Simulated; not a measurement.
Reaction (ligand exchange at the Si–N bond): `BN(C)[SiH2][SiH3]` + H₂S → `[SiH3][SiH2]S` + `BNC`

Isolated molecules relaxed with PBE0-D4/def2-TZVP; ΔE leaves out vibrations. CBS: MP2 limit from def2 TZ/QZ plus the TZ coupled-cluster correction, frozen cores. This one scheme is used for every species. DFT in def2-TZVPP. Each species was taken in one conformer, which may not be the lowest.

`BN(C)[SiH2][SiH3]`:

Cartesian coordinates in Å:
```
B 1.087 0.327 1.240
N 0.502 0.734 0.042
C 0.860 1.994 -0.598
Si -0.707 -0.231 -0.791
Si -1.187 -2.218 0.340
H 0.760 -0.718 1.730
H 1.908 1.024 1.769
H 1.614 2.510 -0.004
H 1.264 1.824 -1.601
H -0.013 2.647 -0.696
H -0.213 -0.516 -2.170
H -1.939 0.595 -0.952
H -1.737 -1.948 1.694
H 0.019 -3.078 0.454
H -2.216 -2.945 -0.455
```

H₂S:

Cartesian coordinates in Å:
```
S 0.224 0.322 0.480
H -0.043 -0.977 0.275
H -0.181 0.655 -0.755
```

`[SiH3][SiH2]S`:

Cartesian coordinates in Å:
```
Si 0.767 -1.320 0.273
Si -0.223 0.646 -0.514
S -1.382 1.425 1.112
H 1.628 -1.022 1.448
H 1.602 -1.920 -0.802
H -0.283 -2.293 0.673
H 0.816 1.624 -0.939
H -1.088 0.363 -1.692
H -1.837 2.497 0.440
```

`BNC`:

Z-matrix (Å, degrees):
```
C
N 1 1.444
H 1 1.090 2 109.0
H 1 1.094 2 111.6 3 119.5
H 1 1.094 2 111.6 3 -119.5
B 2 1.383 1 126.9 3 0.1
H 2 1.008 1 113.9 3 -179.9
H 6 1.197 2 118.8 1 180.0
H 6 1.199 2 118.9 1 -0.0
```

**Question.** Is it downhill or uphill in electronic energy at CCSD(T)/CBS, and by how much? (An estimate is asked.)

**Answer.** Computed: Downhill: ΔE = -0.20 eV.

**Question.** What do these levels give: PBE0-D4, LC-ωPBE, RPA@PBE/def2-TZVPP, HF/def2-SVP, SCS-MP2/def2-TZVPP, HF/def2-QZVPP? (Estimate.)

**Answer.** Computed: PBE0-D4 -0.30, LC-ωPBE -0.29, RPA@PBE/def2-TZVPP -0.13, HF/def2-SVP -0.28, SCS-MP2/def2-TZVPP -0.17, HF/def2-QZVPP -0.26 eV.

Largest T1 diagnostic among the species: 0.013.

In def2-TZVPP, CCSD(T) changes the Hartree–Fock value by +0.10 eV (the triples alone add +0.01 eV) and MP2 changes it by +0.09 eV. The D4 term adds +0.09 eV with B3LYP and +0.05 eV with PBE0; it sums over pairs of atoms, weighted by their polarisabilities, and B3LYP, whose exchange is more repulsive, gets the larger term.

B3LYP here is the variant with VWN-RPA as its local correlation; programs differ in this.

Wall times of runs on species here (3 to 15 atoms): CCSD(T)/def2-SVP single point (4 runs), 0.15 to 8.5 s each on 2 to 4 threads; PBE0-D4/def2-TZVPP single point (4 runs), 0.25 to 4.6 s each on 2 to 4 threads; CCSD(T)/def2-QZVPP single point, 8 s on 2 threads; PBE0-D4/def2-TZVP relaxation (4 runs), 0.6 to 34 s each on 2 to 4 threads; CCSD(T)/def2-TZVPP single point (4 runs), 0.3 s to 18 min each on 2 to 4 threads; PBE0-D4/def2-TZVP vibrational analysis (4 runs), 2.9 s to 4.5 min each on 2 to 4 threads. They ran on Arm Neoverse V1 or Arm Neoverse V2 (where recorded). Some hosts were shared, so the times are rough. The program was a development build.
